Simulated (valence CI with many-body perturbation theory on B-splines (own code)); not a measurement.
## Which ion has this spectrum?

A relativistic CI+MBPT calculation for an atom or ion with 83 electrons gives these levels (cm⁻¹):

```tsv
J	Parity	E	g
5/2	odd	0.0	0.75
7/2	odd	69917	0.97
5/2	odd	75330	0.92
3/2	odd	78856	0.85
1/2	odd	86613	-0.08
7/2	even	91663	0.61
15/2	odd	92995	0.99
9/2	odd	93466	1.01
11/2	odd	99552	1.00
13/2	odd	102955	0.99
9/2	even	106306	0.94
7/2	odd	106756	1.08
9/2	odd	117360	1.08
3/2	even	118183	0.58
```

The energies are calculated, and their last digits are not significant.

**Question.** Which is it?
A. Fl31+
B. Ts34+
C. Nh30+
D. Lv33+

**Answer.** D. Lv33+, ground level (5f5/2^5) J=5/2.

Cost: the calculation behind this needed 40 min on one thread of Arm Neoverse N1. The host was shared with other jobs.
